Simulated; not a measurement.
Saddle point of CH$_{6}$O$_{2}$Si, singlet (CH₆O₂Si ([CH3][SiH]([OH])[OH]) → CH₄OSi ([CH3][SiH][O]) + H₂O (still joined by a long Si–O bond); bonds formed: O2–H4; bonds broken: O3–H4; bonds weakened to dative contacts: Si1–O2), PBE0-D4/def2-TZVP structure:

```xyz
10
angstrom
Si -0.3990 -0.0477 -0.5063
O 1.3755 0.5799 -0.7418
O -0.0372 -1.1504 -1.5469
H 1.2582 -0.2374 -1.4072
H -1.1979 1.1492 -0.9009
C -0.5833 -0.3699 1.3049
H 1.4838 1.4014 -1.2361
H -0.4754 0.5504 1.8845
H 0.1544 -1.0990 1.6450
H -1.5790 -0.7764 1.5048
```

Energies are electronic, without zero-point energy. Barriers and step energies count from the start structure reached by relaxing down the imaginary mode; all methods use the PBE0-D4 structures, on which another method's saddle can fall below an end. Basis: def2-TZVPP, with def2-QZVPP for the basis limit; cores frozen in the correlated methods. B3LYP uses VWN-RPA correlation. Extrapolation: Hartree–Fock as exp(−7.88 √X), correlation as X^−2.97.

```
      method  barrier (eV)  step energy (eV)
       SPW92             ?             1.997
      PBE-D4             ?             1.971
     BLYP-D4         2.061             1.983
   r2SCAN-D4         2.175             2.149
      B97M-V         2.277             2.178
     PBE0-D4         2.202             2.170
    B3LYP-D4         2.230             2.150
  r2SCAN0-D4         2.314             2.275
    BHLYP-D4         2.461             2.355
CAM-B3LYP-D4         2.281             2.222
     wB97X-V         2.280             2.220
     wB97M-V         2.238             2.171
      B2PLYP         2.233             2.161
    PBE-QIDH         2.296             2.254
  RPA on PBE             ?             2.161
          HF         2.787             2.578
         MP2         2.223             2.172
        CCSD         2.378             2.286
     CCSD(T)         2.278             2.208
```

(1) Fill in the withheld barriers. (To be estimated.)

No T1 diagnostic of these runs exceeds 0.015.

## Answers

(1) The calculation gives: SPW92 1.897; PBE-D4 1.986; RPA on PBE 2.233 eV. Each is the energy of the saddle less that of the start structure, by the same method.

For comparison, the barrier by CCSD(T) at an estimated basis limit (MP2 extrapolated from triple and quadruple zeta, plus CCSD(T) − MP2 in triple zeta) is 2.285 eV.

Labels in which every atom is bracketed show which atoms are joined, not bond orders.

For scale, one of the runs: CCSD(T)/def2-TZVPP, 219 basis functions, launched by `dft run in.yaml --threads 4 --pin off --events-out ev --progress --plain --max-ram 9574MiB`. Time: 47 s of wall clock on 4 CPU threads of an Intel Xeon; the host was shared. Peak host memory: 3.4 GiB.
